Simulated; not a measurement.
Consider the substitution at a C–Si bond: `C[Si](F)(Cl)C#N` + `C[SiH2]N[SiH3]` → `C[SiH2]N(C)[SiH3]` + `N#C[SiH](F)Cl`.

Isolated molecules relaxed with PBE0-D4/def2-TZVP; ΔE leaves out vibrations. CCSD(T)/CBS adds triple-zeta CCSD(T) − MP2 to the extrapolated MP2 energy (def2 sets, frozen cores). Functionals use def2-TZVPP. Each species was taken in one conformer, which may not be the lowest.

CCSD(T)/CBS gives +25.1 kcal/mol.

Another level gave +26.7 kcal/mol. Which?
A. RPA@PBE/def2-TZVPP
B. r2SCAN0/def2-TZVPP
C. BLYP-D4/def2-TZVPP
D. HF/def2-TZVPP

B. r2SCAN0 26.7, HF/def2-TZVPP 25.2, RPA@PBE/def2-TZVPP 22.4, BLYP-D4 23.7 kcal/mol.

Largest T1 diagnostic among the species: 0.012.

At CCSD(T), def2-SVP lies −4.6 kcal/mol from the extrapolated value and def2-TZVPP −0.6 kcal/mol. The D4 term adds −0.9 kcal/mol with B3LYP and −0.5 kcal/mol with PBE0; it sums over pairs of atoms, weighted by their polarisabilities, and B3LYP, whose exchange is more repulsive, gets the larger term. Leaving LDA and LC-ωPBE aside and taking each functional with its dispersion term where it has one, the values, not all of them listed here, spread over 3.2 kcal/mol, from BLYP-D4 to B97M-V.

B3LYP here is the variant with VWN-RPA as its local correlation; programs differ in this.

CCSD(T)/CBS has its own doubt, a few kJ/mol and more with outer-core shells, so smaller differences from it don't rank the levels.

Wall times of runs on species here (6 to 16 atoms): CCSD(T)/def2-SVP single point (4 runs), 2 to 9 s each on 2 to 4 threads, plus one NVIDIA H100 GPU for one of the runs; PBE0-D4/def2-TZVP vibrational analysis (4 runs), 75 s to 1.8 min each on 2 to 4 threads, plus one NVIDIA H100 GPU for 2 of the runs. They ran on AMD EPYC 7R13 or Intel Xeon Platinum 8488C (where recorded). Some hosts and some GPUs were shared, and the program was a development build.
